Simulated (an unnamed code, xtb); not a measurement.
One start, two levels: Cl2H6Si3 (intended: SMILES [SiH3][Si@H](Cl)[SiH2]Cl), flat 2D drawing with 0.05 A of noise.

```xyz
11

Si     0.2286     0.9900    -1.1519
Si    -1.0891     0.1043     0.2558
Cl    -2.6144     1.6645    -0.2799
Si     0.4543    -1.2724     0.8860
Cl     1.9939    -2.5219     1.5974
H      1.4178     0.1670    -0.8152
H     -0.7424     2.0811    -1.5727
H      1.2013     1.6654    -2.0696
H     -1.8773    -0.3987     1.2953
H      1.5108    -0.7094    -0.0380
H     -0.4836    -1.7699     1.8928
```
Charge 0, spin multiplicity 1.

With GFN2-xTB as run in xtb the first stationary point (minimum) lies 157.9 kcal/mol below the start; the intended bonds are there; point group C1.

What does PBE0/def2-TZVP, restricted in the unnamed code give from the same start?

A different structure: the first stationary point (very flat minimum (lowest mode 9 cm⁻¹; its symmetry is not resolved)) lies 141.8 kcal/mol below the start; it ends as separated Cl2H4Si3 + H2 (closest contact Cl5···H10 3.3 Å), SMILES Cl[Si@@H]1[SiH2][Si@@H]1Cl.[H][H]; point group C1.
Distances (Å): Si1–Si2 2.335, Si1–Si4 2.337, Si1–H7 1.486, Si1–H8 1.486, Si2–Cl3 2.052, Si2–Si4 2.333, Si2–H9 1.485, Si4–Cl5 2.054, Si4–H11 1.485, H6–H10 0.747; angles (°): Si2–Si1–Si4 59.9, Si2–Si1–H7 127.5, Si2–Si1–H8 109.3, Si4–Si1–H7 128.0, Si4–Si1–H8 108.7, H7–Si1–H8 113.0, Si1–Si2–Cl3 120.4, Si1–Si2–Si4 60.1, Si1–Si2–H9 119.2, Cl3–Si2–Si4 125.8, Cl3–Si2–H9 110.1, Si4–Si2–H9 113.6, Si1–Si4–Si2 60.0, Si1–Si4–Cl5 119.1 (the first ones only); closest contact between the pieces: Cl5···H10 3.31. PBE0: Another start of this set ends 39.8 kcal/mol lower at this level (the intended structure, SMILES [SiH3][Si@H](Cl)[SiH2]Cl; C1).
PBE0: Distances between the pieces and their soft modes are only loosely converged. Bonds are judged by distance (1.2 times the sum of covalent radii, 1.32 for bridging hydrogen, 1.5 where pieces are held stiffly; atoms across a flat four-ring of two O, N, S or halogen bridges, and doubly bridged s-block atoms, are not joined).
